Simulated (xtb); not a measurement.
xtb input (GFN2-xTB):

```bash
xtb mol.xyz --gfn 2 --sp --chrg -1 --uhf 0
```
mol.xyz:
```
3

Al     0.62123616     0.48910838     0.56563493
Br    -0.25661372     1.46930841    -1.29898749
Br     0.02586886    -1.65097724     1.08889452
```

Output:

```
           -------------------------------------------------
          |                Calculation Setup                |
           -------------------------------------------------

           -------------------------------------------------
          |                 G F N 2 - x T B                 |
           -------------------------------------------------

        Reference                      10.1021/acs.jctc.8b01176
      * Hamiltonian:
        H0-scaling (s, p, d)           1.850000    2.230000    2.230000
        zeta-weighting                 0.500000
      * Dispersion:
        s8                             2.700000
        a1                             0.520000
        a2                             5.000000
        s9                             5.000000
      * Repulsion:
        kExp                           1.500000    1.000000
        rExp                           1.000000
      * Coulomb:
        alpha                          2.000000
        third order                    shell-resolved
        anisotropic                    true
        a3                             3.000000
        a5                             4.000000
        cn-shift                       1.200000
        cn-exp                         4.000000
        max-rad                        5.000000

          ...................................................
          :                      SETUP                      :
          :.................................................:
          :  # basis functions                  30          :
          :  # atomic orbitals                  27          :
          :  # shells                            9          :
          :  # electrons                        18          :
          :  max. iterations                   250          :
          :  Hamiltonian                  GFN2-xTB          :
          :  restarted?                      false          :
          :  GBSA solvation                  false          :
          :  PC potential                    false          :
          :  electronic temp.          300.0000000     K    :
          :  accuracy                    1.0000000          :
          :  -> integral cutoff          0.2500000E+02      :
          :  -> integral neglect         0.1000000E-07      :
          :  -> SCF convergence          0.1000000E-05 Eh   :
          :  -> wf. convergence          0.1000000E-03 e    :
          :  Broyden damping             0.4000000          :
          :  net charge                         -1          :
          :  unpaired electrons                  0          :
          ...................................................

 iter      E             dE          RMSdq      gap      omega  full diag
   1     -9.4733615 -0.947336E+01  0.144E+01    1.96       0.0  T
   2     -9.5401310 -0.667695E-01  0.168E+01    1.66       1.0  T
   3     -9.5413273 -0.119628E-02  0.152E+01    1.73       1.0  T
   4     -9.5418772 -0.549947E-03  0.260E+00    1.95       1.0  T
   5     -9.5437194 -0.184214E-02  0.186E+00    2.00       1.0  T
   6     -9.5439425 -0.223149E-03  0.875E-01    1.98       1.0  T
   7     -9.5439782 -0.357103E-04  0.803E-01    1.98       1.0  T
   8     -9.5440076 -0.293155E-04  0.963E-02    1.99       1.0  T
   9     -9.5440059  0.166203E-05  0.680E-02    1.99       1.0  T
  10     -9.5440092 -0.334432E-05  0.389E-02    1.99       1.5  T
  11     -9.5440094 -0.174976E-06  0.163E-02    1.99       3.5  T
  12     -9.5440095 -0.863156E-07  0.324E-03    1.99      17.8  T
  13     -9.5440095  0.359235E-08  0.324E-03    1.99      17.8  T
  14     -9.5440095 -0.464030E-08  0.663E-04    1.99      87.1  T
  15     -9.5440095 -0.180904E-10  0.193E-04    1.99     299.0  T

   *** convergence criteria satisfied after 15 iterations ***

         #    Occupation            Energy/Eh            Energy/eV
      -------------------------------------------------------------
         1        2.0000           -0.6568212             -17.8730
       ...           ...                  ...                  ...
         3        2.0000           -0.2606710              -7.0932
         4        2.0000           -0.2329400              -6.3386
         5        2.0000           -0.2328437              -6.3360
         6        2.0000           -0.2321949              -6.3183
         7        2.0000           -0.2313878              -6.2964
         8        2.0000           -0.2251442              -6.1265
         9        2.0000           -0.0758673              -2.0645 (HOMO)
        10                         -0.0028136              -0.0766 (LUMO)
        11                          0.0424564               1.1553
        12                          0.0936768               2.5491
        13                          0.0948173               2.5801
        14                          0.1258351               3.4241
       ...                                ...                  ...
        27                          1.7456721              47.5022
      -------------------------------------------------------------
                  HL-Gap            0.0730537 Eh            1.9879 eV
             Fermi-level           -0.0393405 Eh           -1.0705 eV

 SCC (total)                   0 d,  0 h,  0 min,  0.007 sec
 SCC setup                      ...        0 min,  0.000 sec (  1.504%)
 Dispersion                     ...        0 min,  0.000 sec (  0.288%)
 classical contributions        ...        0 min,  0.000 sec (  0.219%)
 integral evaluation            ...        0 min,  0.001 sec ( 15.565%)
 iterations                     ...        0 min,  0.004 sec ( 59.179%)
 molecular gradient             ...        0 min,  0.001 sec ( 21.429%)
 printout                       ...        0 min,  0.000 sec (  1.572%)

         :::::::::::::::::::::::::::::::::::::::::::::::::::::
         ::                     SUMMARY                     ::
         :::::::::::::::::::::::::::::::::::::::::::::::::::::
         :: total energy              -9.524567805233 Eh    ::
         :: gradient norm              0.077963731647 Eh/a0 ::
         :: HOMO-LUMO gap              1.987893657907 eV    ::
         ::.................................................::
         :: SCC energy                -9.544009500116 Eh    ::
         :: -> isotropic ES            0.130153161831 Eh    ::
         :: -> anisotropic ES         -0.008564395868 Eh    ::
         :: -> anisotropic XC         -0.013750037700 Eh    ::
         :: -> dispersion             -0.002452181495 Eh    ::
         :: repulsion energy           0.019441694883 Eh    ::
         :: add. restraining           0.000000000000 Eh    ::
         :: total charge              -1.000000000000 e     ::
         :::::::::::::::::::::::::::::::::::::::::::::::::::::

           -------------------------------------------------
          |                Property Printout                |
           -------------------------------------------------

    * Orbital Energies and Occupations

         #    Occupation            Energy/Eh            Energy/eV
      -------------------------------------------------------------
         1        2.0000           -0.6568212             -17.8730
         2        2.0000           -0.6496512             -17.6779
         3        2.0000           -0.2606710              -7.0932
         4        2.0000           -0.2329400              -6.3386
         5        2.0000           -0.2328437              -6.3360
         6        2.0000           -0.2321949              -6.3183
         7        2.0000           -0.2313878              -6.2964
         8        2.0000           -0.2251442              -6.1265
         9        2.0000           -0.0758673              -2.0645 (HOMO)
Note: The following floating-point exceptions are signalling: IEEE_DENORMAL
normal termination of xtb
        10                         -0.0028136              -0.0766 (LUMO)
        11                          0.0424564               1.1553
        12                          0.0936768               2.5491
        13                          0.0948173               2.5801
        14                          0.1258351               3.4241
        15                          0.1461618               3.9773
        16                          0.2206089               6.0031
        17                          0.2305033               6.2723
        18                          0.2366906               6.4407
        19                          0.2369568               6.4479
        20                          0.2484926               6.7618
       ...                                ...                  ...
        27                          1.7456721              47.5022
      -------------------------------------------------------------
                  HL-Gap            0.0730537 Eh            1.9879 eV
             Fermi-level           -0.0393405 Eh           -1.0705 eV

     #   Z          covCN         q      C6AA      α(0)
     1  13 Al       1.584     0.050   209.165    35.518
     2  35 Br       0.793    -0.525   199.738    22.786
     3  35 Br       0.793    -0.525   199.738    22.786

 Mol. C6AA /au·bohr⁶  :       1766.201959
 Mol. C8AA /au·bohr⁸  :     129577.012530
 Mol. α(0) /au        :         81.089292

Wiberg/Mayer (AO) data.
largest (>0.10) Wiberg bond orders for each atom

 ---------------------------------------------------------------------------
     #   Z sym  total        # sym  WBO       # sym  WBO       # sym  WBO
 ---------------------------------------------------------------------------
     1  13 Al   1.920 --     3 Br   0.960     2 Br   0.960
     2  35 Br   0.966 --     1 Al   0.960
     3  35 Br   0.966 --     1 Al   0.960
 ---------------------------------------------------------------------------

Topologies differ in total number of bonds
Writing topology from bond orders to xtbtopo.mol

molecular dipole:
                 x           y           z       tot (Debye)
 q only:        0.288       0.227       0.262
   full:        0.415       0.327       0.378       1.652
molecular quadrupole (traceless):
                xx          xy          yy          xz          yz          zz
 q only:        7.167       1.262      -6.423      -0.922      10.498      -0.744
  q+dip:       12.307       1.340     -10.995      -2.608      17.537      -1.312
   full:       10.686       2.231      -9.591      -0.944      15.859      -1.095

           -------------------------------------------------
          | TOTAL ENERGY               -9.524567805233 Eh   |
          | GRADIENT NORM               0.077963731647 Eh/α |
          | HOMO-LUMO GAP               1.987893657907 eV   |
           -------------------------------------------------

------------------------------------------------------------------------
------------------------------------------------------------------------
 total:
 SCF:
```

This state (charge -1, singlet) is run at the relaxed geometry of the species with charge 0 and multiplicity 2.
